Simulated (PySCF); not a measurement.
Isomers of C6H13OP.

All values: PBE0/pcSseg-1 (PySCF) at PBE0-D3(BJ)/def2-SVP geometries, gas phase, one conformer each.

(1) Rank by the highest IAO charge on any atom, highest value first.
A. `[CH3:1][O:2][CH2:3][CH2:4][PH:5][CH:6]1[CH2:7][CH2:8]1` with C1–O2–C3–C4 -177°, O2–C3–C4–P5 59°, C3–C4–P5–C6 -179°, C4–P5–C6–C7 -94°
B. `[CH2:1]=[CH:2][CH2:3][P@@:4]([CH3:5])(=[O:6])[CH2:7][CH3:8]` with C1–C2–C3–P4 118°, C2–C3–P4–C5 -69°, C3–P4–C7–C8 -74°
C. `[CH3:1][P@@H:2](=[O:3])[CH:4]1[CH2:5][CH2:6][CH2:7][CH2:8]1` with C1–P2–C4–C5 81°, P2–C4–C5–C6 95°, C4–C5–C6–C7 0°, C5–C6–C7–C8 23°, C6–C7–C8–C4 -38°
D. `[CH3:1][C@@H:2]1[CH2:3][CH2:4][P@@H:5](=[O:6])[C@@H:7]1[CH3:8]` with C1–C2–C3–C4 -177°, C2–C3–C4–P5 33°, C3–C4–P5–O6 -133°, C4–P5–C7–C8 105°

(2) Rank by HOMO–LUMO gap, highest first.
A. `[CH3:1][O:2][CH2:3][CH2:4][PH:5][CH:6]1[CH2:7][CH2:8]1` with C1–O2–C3–C4 -177°, O2–C3–C4–P5 59°, C3–C4–P5–C6 -179°, C4–P5–C6–C7 -94°
B. `[CH2:1]=[CH:2][CH2:3][P@@:4]([CH3:5])(=[O:6])[CH2:7][CH3:8]` with C1–C2–C3–P4 118°, C2–C3–P4–C5 -69°, C3–P4–C7–C8 -74°
C. `[CH3:1][P@@H:2](=[O:3])[CH:4]1[CH2:5][CH2:6][CH2:7][CH2:8]1` with C1–P2–C4–C5 81°, P2–C4–C5–C6 95°, C4–C5–C6–C7 0°, C5–C6–C7–C8 23°, C6–C7–C8–C4 -38°
D. `[CH3:1][C@H:2]1[CH2:3][CH2:4][P@H:5](=[O:6])[CH2:7][CH2:8]1` with C1–C2–C3–C4 -175°, C2–C3–C4–P5 -58°, C3–C4–P5–O6 176°, C4–P5–C7–C8 -48°

Results:

(1) B (+1.519 e), C (+1.385 e), D (+1.361 e), A (+0.339 e).

(2) C (8.37 eV), D (8.22 eV), A (7.75 eV), B (7.18 eV).

All values together:

```tsv
SMILES	μ (D)	HOMO (eV)	LUMO (eV)	lowest IAO charge (e)	highest IAO charge (e)	lowest Hirshfeld charge (e)	highest Hirshfeld charge (e)
C[P@@H](=O)C1CCCC1	4.11	-7.44	0.93	-0.913 (O)	+1.385 (P)	-0.407 (O)	+0.407 (P)
C[C@H]1CC[P@H](=O)CC1	4.69	-7.38	0.84	-0.908 (O)	+1.396 (P)	-0.416 (O)	+0.401 (P)
C=CC[P@@](C)(=O)CC	4.01	-7.14	0.03	-0.933 (O)	+1.519 (P)	-0.415 (O)	+0.434 (P)
C[C@@H]1CC[P@@H](=O)[C@@H]1C	4.44	-7.32	0.81	-0.900 (O)	+1.361 (P)	-0.413 (O)	+0.404 (P)
COCCPC1CC1	1.46	-6.65	1.10	-0.432 (C)	+0.339 (P)	-0.133 (O)	+0.108 (P)
```

Conformers: `[CH3:1][P@@H:2](=[O:3])[CH:4]1[CH2:5][CH2:6][CH2:7][CH2:8]1` with C1–P2–C4–C5 81°, P2–C4–C5–C6 95°, C4–C5–C6–C7 0°, C5–C6–C7–C8 23°, C6–C7–C8–C4 -38°; `[CH3:1][C@H:2]1[CH2:3][CH2:4][P@H:5](=[O:6])[CH2:7][CH2:8]1` with C1–C2–C3–C4 -175°, C2–C3–C4–P5 -58°, C3–C4–P5–O6 176°, C4–P5–C7–C8 -48°; `[CH2:1]=[CH:2][CH2:3][P@@:4]([CH3:5])(=[O:6])[CH2:7][CH3:8]` with C1–C2–C3–P4 118°, C2–C3–P4–C5 -69°, C3–P4–C7–C8 -74°; `[CH3:1][C@@H:2]1[CH2:3][CH2:4][P@@H:5](=[O:6])[C@@H:7]1[CH3:8]` with C1–C2–C3–C4 -177°, C2–C3–C4–P5 33°, C3–C4–P5–O6 -133°, C4–P5–C7–C8 105°; `[CH3:1][O:2][CH2:3][CH2:4][PH:5][CH:6]1[CH2:7][CH2:8]1` with C1–O2–C3–C4 -177°, O2–C3–C4–P5 59°, C3–C4–P5–C6 -179°, C4–P5–C6–C7 -94°.

Cost: 5 timed runs behind this (PBE0/pcSseg-1 NMR shielding; inputs of 21 atoms) took 35 to 65 s of wall time each (median 38 s), on one thread of various Arm Neoverse and Intel Xeon processors. The hosts were shared, so the times are rough.
